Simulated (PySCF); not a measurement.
PySCF input for 4-chlorobut-1-ene (C4H7Cl), SMILES C(CCl)C=C, PBE/def2-TZVP. Geometry: PBE0-D3(BJ)/def2-SVP. The values are those of a single conformer.

```python
import numpy as np
from pyscf import gto, scf, dft, lo
from pyscf.data import radii
from pyscf.prop.polarizability import rks as pol

mol = gto.M(
    atom='''
    C    -2.91927068    0.24565950   -0.11621640
    C    -1.81411093   -0.38608454   -0.51307462
    C    -0.44512620    0.21910332   -0.54981727
    C     0.49580475   -0.47904156    0.41767512
    Cl    2.15006980    0.19331640    0.32433765
    H    -3.89175347   -0.25339534   -0.10876498
    H    -2.89286652    1.29100719    0.20888891
    H    -1.88783206   -1.43468529   -0.83045745
    H    -0.02099762    0.13762559   -1.56544936
    H    -0.48963964    1.29172389   -0.30460593
    H     0.57332009   -1.55395126    0.19955372
    H     0.15480106   -0.36252388    1.45569385
    ''',
    basis='def2-TZVP',
    charge=0,
    spin=0,
    max_memory=1600,
    verbose=4,
)
mf = dft.RKS(mol, xc='pbe').density_fit(auxbasis='def2-universal-jkfit')
mf.grids.level = 3
mf.conv_tol = 1e-10
mf.max_cycle = 100
mf.kernel()
mf.analyze()

# [left out here: the lines that compute and print the populations, bond orders and multipoles]
```

Program output:

```
PySCF version 2.14.0

[INPUT] verbose = 4
[INPUT] num. atoms = 12
[INPUT] num. electrons = 48
[INPUT] charge = 0
[INPUT] spin (= nelec alpha-beta = 2S) = 0
[INPUT] symmetry False subgroup None
[INPUT] Mole.unit = angstrom
[INPUT] Symbol           X                Y                Z      unit          X                Y                Z       unit  Magmom
[INPUT]  1 C     -2.919270680000   0.245659500000  -0.116216400000 AA   -5.516622068673   0.464229174898  -0.219617167183 Bohr   0.0
[INPUT]  2 C     -1.814110930000  -0.386084540000  -0.513074620000 AA   -3.428172817280  -0.729594041529  -0.969570513265 Bohr   0.0
[INPUT]  3 C     -0.445126200000   0.219103320000  -0.549817270000 AA   -0.841166608868   0.414045267783  -1.039004058856 Bohr   0.0
[INPUT]  4 C      0.495804750000  -0.479041560000   0.417675120000 AA    0.936935188758  -0.905257350684   0.789291585845 Bohr   0.0
[INPUT]  5 Cl     2.150069800000   0.193316400000   0.324337650000 AA    4.063043070698   0.365315051387   0.612909330385 Bohr   0.0
[INPUT]  6 H     -3.891753470000  -0.253395340000  -0.108764980000 AA   -7.354348202626  -0.478847793841  -0.205536024144 Bohr   0.0
[INPUT]  7 H     -2.892866520000   1.291007190000   0.208888910000 AA   -5.466725437724   2.439650013944   0.394742830359 Bohr   0.0
[INPUT]  8 H     -1.887832060000  -1.434685290000  -0.830457450000 AA   -3.567485562573  -2.711162273042  -1.569337138605 Bohr   0.0
[INPUT]  9 H     -0.020997620000   0.137625590000  -1.565449360000 AA   -0.039679751068   0.260074672832  -2.958270552276 Bohr   0.0
[INPUT] 10 H     -0.489639640000   1.291723890000  -0.304605930000 AA   -0.925284819331   2.441004380658  -0.575621783618 Bohr   0.0
[INPUT] 11 H      0.573320090000  -1.553951260000   0.199553720000 AA    1.083417951811  -2.936542292323   0.377101877938 Bohr   0.0
[INPUT] 12 H      0.154801060000  -0.362523880000   1.455693850000 AA    0.292531607192  -0.685070846815   2.750862697714 Bohr   0.0

nuclear repulsion = 202.714330301961
number of shells = 85
number of NR pGTOs = 303
number of NR cGTOs = 203
basis = def2-TZVP
ecp = {}


******** <class 'pyscf.df.df_jk.DFRKS'> ********
method = DFRKS
initial guess = minao
damping factor = 0
level_shift factor = 0
DIIS = <class 'pyscf.scf.diis.CDIIS'>
diis_start_cycle = 1
diis_space = 8
diis_damp = 0
SCF conv_tol = 1e-10
SCF conv_tol_grad = None
SCF max_cycles = 100
direct_scf = False
XC library pyscf.dft.libxc version 7.1.2
    S. Lehtola, C. Steigemann, M. J. T. Oliveira, and M. A. L. Marques,  SoftwareX 7, 1–5 (2018)
XC functionals = pbe
    J. P. Perdew, K. Burke, and M. Ernzerhof,  Phys. Rev. Lett. 77, 3865 (1996)
    J. P. Perdew, K. Burke, and M. Ernzerhof,  Phys. Rev. Lett. 78, 1396 (1997)
    J. P. Perdew, K. Burke, and M. Ernzerhof,  Phys. Rev. Lett. 77, 3865 (1996)
    J. P. Perdew, K. Burke, and M. Ernzerhof,  Phys. Rev. Lett. 78, 1396 (1997)
radial grids:
    Treutler-Ahlrichs [JCP 102, 346 (1995); DOI:10.1063/1.469408] (M4) radial grids

becke partition: Becke, JCP 88, 2547 (1988); DOI:10.1063/1.454033
pruning grids: <function nwchem_prune>
grids dens level: 3
symmetrized grids: False
atomic radii adjust function: <function treutler_atomic_radii_adjust>
small_rho_cutoff = 0
Set gradient conv threshold to 1e-05
Initial guess from minao.
tot grids = 144008
init E= -616.645871886772
  HOMO = -0.310683771327594  LUMO = -0.103943957404464  gap/eV = 5.62568
cycle= 1 E= -616.419225894476  delta_E= 0.227  |g|= 0.462  |ddm|=  2.5
  HOMO = -0.160431787881905  LUMO = 0.0118751896341678  gap/eV = 4.68871
cycle= 2 E= -616.36544696948  delta_E= 0.0538  |g|= 0.639  |ddm|= 1.21
  HOMO = -0.242965998824941  LUMO = -0.050323164229642  gap/eV = 5.24208
cycle= 3 E= -616.477577961269  delta_E= -0.112  |g|= 0.0651  |ddm|= 0.709
  HOMO = -0.241629418282747  LUMO = -0.0459187108193007  gap/eV = 5.32556
cycle= 4 E= -616.478442668183  delta_E= -0.000865  |g|= 0.0403  |ddm|= 0.174
  HOMO = -0.242227230290779  LUMO = -0.0464215714332532  gap/eV = 5.32814
cycle= 5 E= -616.478803019154  delta_E= -0.00036  |g|= 0.00912  |ddm|= 0.0604
  HOMO = -0.242302525216867  LUMO = -0.0464326190731725  gap/eV = 5.32989
cycle= 6 E= -616.478820204401  delta_E= -1.72e-05  |g|= 0.00356  |ddm|= 0.00841
  HOMO = -0.242291373583557  LUMO = -0.0464498814698793  gap/eV = 5.32912
cycle= 7 E= -616.478823002917  delta_E= -2.8e-06  |g|= 0.00117  |ddm|= 0.00288
  HOMO = -0.242288937541184  LUMO = -0.0464441683376187  gap/eV = 5.32921
cycle= 8 E= -616.478823309955  delta_E= -3.07e-07  |g|= 0.000457  |ddm|= 0.00101
  HOMO = -0.242291663636363  LUMO = -0.0464476330176815  gap/eV = 5.32919
cycle= 9 E= -616.478823364254  delta_E= -5.43e-08  |g|= 7.88e-05  |ddm|= 0.000388
  HOMO = -0.242292145475839  LUMO = -0.0464475420105614  gap/eV = 5.32920
cycle= 10 E= -616.478823365784  delta_E= -1.53e-09  |g|= 1.77e-05  |ddm|= 9.17e-05
  HOMO = -0.242293240607516  LUMO = -0.04644863572166  gap/eV = 5.32920
cycle= 11 E= -616.478823365851  delta_E= -6.72e-11  |g|= 7.05e-06  |ddm|= 2.19e-05
[...]
pop of  1 C 3px           0.00418
pop of  1 C 3py           0.00349
pop of  1 C 3pz           0.00314
pop of  1 C 4px           0.00062
pop of  1 C 4py           0.00056
pop of  1 C 4pz           0.00058
pop of  1 C 3dxy          0.00115
pop of  1 C 3dyz          0.00055
pop of  1 C 3dz^2         0.00137
pop of  1 C 3dxz          0.00077
pop of  1 C 3dx2-y2       0.00072
pop of  1 C 4dxy          0.00023
pop of  1 C 4dyz          0.00010
pop of  1 C 4dz^2         0.00006
pop of  1 C 4dxz          0.00015
pop of  1 C 4dx2-y2       0.00050
pop of  1 C 4f-3          0.00079
pop of  1 C 4f-2          0.00019
pop of  1 C 4f-1          0.00022
pop of  1 C 4f+0          0.00035
pop of  1 C 4f+1          0.00030
pop of  1 C 4f+2          0.00026
pop of  1 C 4f+3          0.00013
pop of  2 C 1s            1.99985
pop of  2 C 2s            1.00583
pop of  2 C 3s            0.00230
pop of  2 C 4s            0.00067
pop of  2 C 5s            0.00003
pop of  2 C 2px           1.01117
pop of  2 C 2py           1.08948
pop of  2 C 2pz           1.07911
pop of  2 C 3px           0.00343
pop of  2 C 3py           0.00266
pop of  2 C 3pz           0.00239
pop of  2 C 4px           0.00055
pop of  2 C 4py           0.00041
pop of  2 C 4pz           0.00032
pop of  2 C 3dxy          0.00083
pop of  2 C 3dyz          0.00072
pop of  2 C 3dz^2         0.00091
pop of  2 C 3dxz          0.00094
pop of  2 C 3dx2-y2       0.00078
pop of  2 C 4dxy          0.00021
pop of  2 C 4dyz          0.00006
pop of  2 C 4dz^2         0.00028
pop of  2 C 4dxz          0.00014
pop of  2 C 4dx2-y2       0.00043
pop of  2 C 4f-3          0.00067
pop of  2 C 4f-2          0.00008
pop of  2 C 4f-1          0.00013
pop of  2 C 4f+0          0.00036
pop of  2 C 4f+1          0.00061
pop of  2 C 4f+2          0.00009
pop of  2 C 4f+3          0.00006
pop of  3 C 1s            1.99986
pop of  3 C 2s            1.05709
pop of  3 C 3s            0.00294
pop of  3 C 4s            0.00125
pop of  3 C 5s            0.00006
pop of  3 C 2px           0.87106
pop of  3 C 2py           1.09159
pop of  3 C 2pz           1.11893
pop of  3 C 3px           0.00379
pop of  3 C 3py           0.00267
pop of  3 C 3pz           0.00250
pop of  3 C 4px           0.00063
pop of  3 C 4py           0.00043
pop of  3 C 4pz           0.00042
pop of  3 C 3dxy          0.00215
pop of  3 C 3dyz          0.00096
pop of  3 C 3dz^2         0.00151
pop of  3 C 3dxz          0.00193
pop of  3 C 3dx2-y2       0.00193
pop of  3 C 4dxy          0.00011
pop of  3 C 4dyz          0.00007
pop of  3 C 4dz^2         0.00023
pop of  3 C 4dxz          0.00013
pop of  3 C 4dx2-y2       0.00027
pop of  3 C 4f-3          0.00082
pop of  3 C 4f-2          0.00005
pop of  3 C 4f-1          0.00017
pop of  3 C 4f+0          0.00046
pop of  3 C 4f+1          0.00069
pop of  3 C 4f+2          0.00009
pop of  3 C 4f+3          0.00010
pop of  4 Cl 1s           1.99999
pop of  4 Cl 2s           1.99963
pop of  4 Cl 3s           1.88179
pop of  4 Cl 4s           0.00262
pop of  4 Cl 5s           0.00021
pop of  4 Cl 2px          1.99986
pop of  4 Cl 2py          1.99989
pop of  4 Cl 2pz          1.99990
pop of  4 Cl 3px          1.37072
pop of  4 Cl 3py          1.87381
pop of  4 Cl 3pz          1.97429
pop of  4 Cl 4px          0.00345
pop of  4 Cl 4py          0.00242
pop of  4 Cl 4pz          0.00215
pop of  4 Cl 5px          0.00027
pop of  4 Cl 5py          0.00014
pop of  4 Cl 5pz          0.00012
pop of  4 Cl 6px          0.00004
pop of  4 Cl 6py          0.00015
pop of  4 Cl 6pz          0.00016
pop of  4 Cl 3dxy         0.00395
pop of  4 Cl 3dyz         0.00036
pop of  4 Cl 3dz^2        0.00220
pop of  4 Cl 3dxz         0.00224
pop of  4 Cl 3dx2-y2      0.00466
pop of  4 Cl 4dxy         0.00015
pop of  4 Cl 4dyz         0.00003
pop of  4 Cl 4dz^2        0.00002
pop of  4 Cl 4dxz         0.00018
pop of  4 Cl 4dx2-y2      0.00010
pop of  4 Cl 4f-3         0.00029
pop of  4 Cl 4f-2         0.00006
pop of  4 Cl 4f-1         0.00004
pop of  4 Cl 4f+0         0.00007
pop of  4 Cl 4f+1         0.00018
pop of  4 Cl 4f+2         0.00006
pop of  4 Cl 4f+3         0.00020
pop of  5 H 1s            0.86586
pop of  5 H 2s            0.00480
pop of  5 H 3s            0.00262
pop of  5 H 2px           0.00055
pop of  5 H 2py           0.00019
pop of  5 H 2pz           0.00021
pop of  6 H 1s            0.87343
pop of  6 H 2s            0.00448
pop of  6 H 3s            0.00256
pop of  6 H 2px           0.00004
pop of  6 H 2py           0.00065
pop of  6 H 2pz           0.00027
pop of  7 H 1s            0.87945
pop of  7 H 2s            0.00451
pop of  7 H 3s            0.00260
pop of  7 H 2px           0.00011
pop of  7 H 2py           0.00063
pop of  7 H 2pz           0.00025
pop of  8 H 1s            0.86569
pop of  8 H 2s            0.00437
pop of  8 H 3s            0.00263
pop of  8 H 2px           0.00018
pop of  8 H 2py           0.00006
pop of  8 H 2pz           0.00055
pop of  9 H 1s            0.87319
pop of  9 H 2s            0.00419
pop of  9 H 3s            0.00258
pop of  9 H 2px           0.00006
pop of  9 H 2py           0.00059
pop of  9 H 2pz           0.00005
pop of  10 H 1s           0.86273
pop of  10 H 2s           0.00435
pop of  10 H 3s           0.00286
pop of  10 H 2px          0.00024
pop of  10 H 2py          0.00064
pop of  10 H 2pz          0.00007
pop of  11 H 1s           0.85840
pop of  11 H 2s           0.00465
pop of  11 H 3s           0.00294
pop of  11 H 2px          0.00022
pop of  11 H 2py          0.00008
pop of  11 H 2pz          0.00065
 [note: PySCF takes these on meta-Lowdin orbitals]
 ** Mulliken atomic charges  **
charge of    0C =     -0.26562
charge of    1C =     -0.10236
charge of    2C =     -0.20554
charge of    3C =     -0.16488
charge of    4Cl =     -0.12640
charge of    5H =      0.12576
charge of    6H =      0.11857
charge of    7H =      0.11246
charge of    8H =      0.12652
charge of    9H =      0.11933
charge of   10H =      0.12911
charge of   11H =      0.13306
Dipole moment(X, Y, Z, Debye): -1.68484, -0.62090, -0.08318
Mulliken charges [-0.2617 -0.1234 -0.1311 -0.1488 -0.1527  0.1194  0.113   0.1034  0.1123
  0.1057  0.1277  0.1362] spin [0. 0. 0. 0. 0. 0. 0. 0. 0. 0. 0. 0.]
lowdin charges [-0.2094 -0.2069 -0.2946 -0.4978  0.2652  0.1255  0.1246  0.143   0.1489
  0.1463  0.1267  0.1285] spin [0. 0. 0. 0. 0. 0. 0. 0. 0. 0. 0. 0.]
meta_lowdin charges [-0.2656 -0.1024 -0.2055 -0.1649 -0.1264  0.1258  0.1186  0.1125  0.1265
  0.1193  0.1291  0.1331] spin [0. 0. 0. 0. 0. 0. 0. 0. 0. 0. 0. 0.]
IAO charges [-0.3199 -0.133  -0.2688 -0.242  -0.1092  0.155   0.1468  0.1422  0.1568
  0.1494  0.1591  0.1637] spin [0. 0. 0. 0. 0. 0. 0. 0. 0. 0. 0. 0.]
bond order C1-C2: Mayer 1.970, Wiberg (Lowdin) 2.181
bond order C1-C3: Mayer 0.034, Wiberg (Lowdin) 0.237
bond order C2-C3: Mayer 0.981, Wiberg (Lowdin) 1.238
bond order C2-C4: Mayer 0.026, Wiberg (Lowdin) 0.169
bond order C3-C4: Mayer 0.992, Wiberg (Lowdin) 1.270
bond order C3-Cl5: Mayer -0.018, Wiberg (Lowdin) 0.149
bond order C4-Cl5: Mayer 1.082, Wiberg (Lowdin) 1.624
bond order C1-H6: Mayer 0.949, Wiberg (Lowdin) 0.891
bond order C2-H6: Mayer 0.014, Wiberg (Lowdin) 0.121
bond order C1-H7: Mayer 0.948, Wiberg (Lowdin) 0.887
bond order C2-H7: Mayer 0.010, Wiberg (Lowdin) 0.116
bond order C1-H8: Mayer 0.013, Wiberg (Lowdin) 0.114
bond order C2-H8: Mayer 0.938, Wiberg (Lowdin) 0.824
bond order C3-H9: Mayer 0.936, Wiberg (Lowdin) 0.824
bond order C3-H10: Mayer 0.943, Wiberg (Lowdin) 0.830
bond order C4-H11: Mayer 0.960, Wiberg (Lowdin) 0.882
bond order C4-H12: Mayer 0.953, Wiberg (Lowdin) 0.883
dipole / D [-1.6848 -0.6209 -0.0832] traceless quadrupole (Buckingham) / D A [[-3.3956 -0.4326 -1.5184]
 [-0.4326  3.4862  1.0864]
 [-1.5184  1.0864 -0.0907]]
ESP charges [-0.5271 -0.1196  0.1196 -0.2415 -0.1667  0.209   0.2117  0.1306  0.0409
  0.0537  0.1359  0.1534]
Isotropic polarizability 63.4953642713
Polarizability anisotropy 37.3458050803
```

Self-consistency was reached.

Cost: roughly 80 core-seconds.
